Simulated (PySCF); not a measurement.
# A run with a changed setting

The sound run of [W(Cp)(CO)2]2+ (quartet) uses PySCF 2.14.0, UKS BP86, W def2-SVP with ECP60, C def2-SVP, H def2-SVP, O def2-SVP; non-relativistic Hamiltonian with scalar-relativistic core potentials where named; density fitting; no spin-orbit coupling, grid (50, 194), threshold 1e-8 and 55 cycles at the relaxed geometry:
```xyz
15

W     0.0000    0.3082   -0.1948
C     0.0000    1.2622    1.9646
C    -1.1700    0.4300    1.8568
C    -0.7274   -0.9136    1.6122
C     0.7274   -0.9136    1.6122
C     1.1700    0.4300    1.8568
H     0.0000    2.3550    2.1204
H    -2.2165    0.7684    1.9362
H    -1.3689   -1.8029    1.4904
H     1.3689   -1.8029    1.4904
H     2.2165    0.7684    1.9362
C     1.7003   -0.1024   -1.4997
O     2.6186   -0.3422   -2.1258
C    -1.7003   -0.1024   -1.4997
O    -2.6186   -0.3422   -2.1258
```
This run, with dm0 from free metal ions and neutral atoms, differs:

```python
mol = gto.M(atom='''
W      0.00000     0.34521    -0.21824
C      0.00000     1.41362     2.20030
C     -1.31042     0.48162     2.07962
C     -0.81464    -1.02325     1.80562
C      0.81464    -1.02325     1.80562
C      1.31042     0.48162     2.07962
H      0.00000     2.63765     2.37480
H     -2.48253     0.86056     2.16853
H     -1.53318    -2.01920     1.66925
H      1.53318    -2.01920     1.66925
H      2.48253     0.86056     2.16853
C      1.90434    -0.11474    -1.67971
O      2.93281    -0.38324    -2.38093
C     -1.90434    -0.11474    -1.67971
O     -2.93281    -0.38324    -2.38093''',
    basis={'W': 'def2-SVP', 'C': 'def2-SVP', 'H': 'def2-SVP', 'O': 'def2-SVP'},
    ecp={'W': 'def2-SVP'},
    charge=2, spin=3)
mf = dft.UKS(mol, xc='B88,P86')
mf.grids.atom_grid = (50, 194)
mf = mf.density_fit()  # fitting sets: W def2-universal-JKFIT, C def2-universal-JKFIT, H def2-universal-JKFIT, O def2-universal-JKFIT
mf.conv_tol = 1e-08; mf.max_cycle = 55
mf.kernel(dm0)
mf.nuc_grad_method().kernel()
```

Task: What was changed, and how did it end?

Result: All coordinates were scaled by 1.12. It converged in 21 cycles, 6.322 eV from the sound run, largest force component 8.59 eV/Å. It is a sound run away from the minimum.
```
init E= -488.687749631169
cycle= 1 E= -475.044859339755  delta_E= 13.6  |g|= 3.83  |ddm|= 5.43
cycle= 2 E= -428.576433711829  delta_E= 46.5  |g|= 5.95  |ddm|= 14.4
cycle= 3 E= -485.844182505234  delta_E= -57.3  |g|= 0.66  |ddm|= 14.1
cycle= 4 E= -483.461216687721  delta_E= 2.38  |g|= 2.41  |ddm|= 2.36
cycle= 5 E= -484.969826959692  delta_E= -1.51  |g|= 1.41  |ddm|= 0.973
...
cycle= 19 E= -486.152548896898  delta_E= -9.82e-09  |g|= 0.000132  |ddm|= 0.000371
cycle= 20 E= -486.152548909294  delta_E= -1.24e-08  |g|= 2.6e-05  |ddm|= 0.000203
cycle= 21 E= -486.152548909672  delta_E= -3.78e-10  |g|= 2.45e-05  |ddm|= 6.09e-05
Extra cycle  E= -486.152548905994  delta_E= 3.68e-09  |g|= 8.54e-05  |ddm|= 0.000111
converged SCF energy = -486.152548905994  <S^2> = 3.8334375  2S+1 = 4.0415034
```

Started from ions, an open shell can land on another state than the sound run's, and that then enters the shifts.

Run from Python with OMP_NUM_THREADS=4; the lines above give its settings. Where DIIS fails, smearing, a level shift and second-order steps follow.
It took 55 s on 4 threads of Intel(R) Xeon(R) Processor @ 2.50GHz (Skylake/Cascade Lake), on a shared host.

No frequency check is given that shows the relaxed geometry to be a minimum. Open shells may have lower solutions than the one found.
